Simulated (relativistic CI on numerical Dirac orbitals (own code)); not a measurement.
## What each ingredient does to the levels of Th¹²⁺

Base calculation: Dirac-Coulomb-Breit CI, orbitals from a KLI potential per configuration, model QED, unscaled Slater integrals.

Configuration list (outside the closed core [Kr] 4d10 4f14): 5s²5p⁶5d¹⁰, 5s²5p⁶5d⁹5f, 5s²5p⁶5d⁹6s, 5s²5p⁶5d⁹6p, 5s²5p⁶5d⁹5g, 5s²5p⁵5d¹⁰5f, 5s²5p⁶5d⁹6d, 5s²5p⁶5d⁹7s, 5s²5p⁶5d⁹7p, 5s²5p⁵5d¹⁰5g, 5s²5p⁶5d⁹6f, 5s²5p⁵5d¹⁰6s, 5s5p⁶5d¹⁰5f, 5s²5p⁶5d⁹7d, 5s²5p⁶5d⁹8s, 5s²5p⁶5d⁹8p, 5s²5p⁶5d⁹6g, 5s²5p⁵5d¹⁰6p, 5s5p⁶5d¹⁰5g. Double excitations out of closed p, d and f shells are left out; levels of such configurations are missing from the list, as are those of other unlisted configurations, and high levels can miss mixing partners.

The lowest level and the first level of each name with at least 55 % of one term (blank where a level has no safe partner in the second run):

```tsv
Level	Base (cm⁻¹)	Shift (cm⁻¹)
5s²5p⁶5d¹⁰ ¹S0	0	0
5s²5p⁶5d⁹6s ³D3	490479	+842
5s²5p⁶5d⁹6s ³D1	548309	+851
5s²5p⁶5d⁹6p ³P°2	659773	
5s²5p⁶5d⁹6p ³F°2	719335	
5s²5p⁶5d⁹5f ³P°0	737559	+34
5s²5p⁶5d⁹5f ³P°1	745278	-710
5s²5p⁶5d⁹5f ³P°2	757491	-231
5s²5p⁶5d⁹6p ³F°4	761013	
5s²5p⁶5d⁹5f ³H°5	762575	+392
5s²5p⁶5d⁹5f ³H°6	762663	+517
5s²5p⁶5d⁹6p ¹P°1	767571	
5s²5p⁶5d⁹6p ³D°3	774857	
5s²5p⁶5d⁹5f ³G°5	786067	-40
5s²5p⁶5d⁹5f ³D°1	797388	-541
5s²5p⁶5d⁹6p ³P°0	811762	
5s²5p⁶5d⁹5f ³H°4	818407	+156
5s²5p⁶5d⁹5f ¹P°1	986242	+13947
5s²5p⁶5d⁹6d ³S1	1002301	
5s²5p⁶5d⁹6d ¹P1	1025036	
5s²5p⁶5d⁹6d ³G5	1027583	
5s²5p⁶5d⁹6d ³F4	1037220
```

At this charge transitions that keep the count of f electrons are usually good to a few per cent. Levels and lines within the n = 5 or 6 shells can be off by up to 10 % or somewhat more, and those that change n by about 2 %, since core polarisation is missing. Levels that differ in their count of f electrons can be misplaced by several ten thousand cm⁻¹, since the correlation energy of f electrons is missing or only estimated; rates across such gaps can be off by orders of magnitude.

**Question.** One thing was changed in a second run, which moved the levels as shown. Which?
A. P86 correlation estimate
B. QED terms removed
C. Breit term removed
D. only the first 3 configurations

**Answer.** D. Only the first 3 configurations. With fewer configurations the levels that remain lose their mixing partners.

LS names give the leading component of a level, which can be under half, so a name can repeat, a term be missing and a line seem to break the LS rules.

Timing: of two timed runs behind this, the shorter took 0.35 s of wall time and the longer 2.8 s, on one thread of Intel Xeon Platinum 8375C (Ice Lake). The hosts were shared with other jobs, which can slow a run.
